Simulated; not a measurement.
Program: an electronic-structure code. Geometries: PBE0-D4/def2-TZVP. ΔE: electronic, gas phase. CCSD(T)/CBS is the MP2 limit (def2-TZVPP, def2-QZVPP) plus CCSD(T) − MP2 in def2-TZVPP, frozen cores. DFT in def2-TZVPP. For Se outer-core shells are correlated without core-valence functions, which leaves a few kJ/mol of doubt a bond. Scalar relativity is left out up to krypton. Each species was taken in one conformer, which may not be the lowest.

`OB(O)[Se]C(F)(F)F` + `Cc1ccsc1` → `OB(O)c1ccsc1` + `C[Se]C(F)(F)F`  (formal exchange of groups at a B–Se bond)

Q: Is it downhill or uphill in electronic energy at CCSD(T)/CBS, and by how much? (An estimate is asked.)

A: Computed: Uphill: ΔE = +34.4 kJ/mol.

Q: What do these levels give: r2SCAN-D4, PBE, CCSD/def2-TZVPP, CCSD(T)/def2-TZVPP, MP2/def2-QZVPP, CCSD/CBS(def2)? (Estimate.)

A: the program gave: r2SCAN-D4 37.6, PBE 36.6, CCSD/def2-TZVPP 34.1, CCSD(T)/def2-TZVPP 34.2, MP2/def2-QZVPP 36.0, CCSD/CBS(def2) 34.4 kJ/mol.

Largest T1 diagnostic among the species: 0.013.

Wall times of runs on species here: PBE0-D4/def2-TZVP vibrational analysis (2 runs), 2.4 to 3.8 min each. They ran on 4 threads of Arm Neoverse V1 or Arm Neoverse V2. Shared hosts; development build.
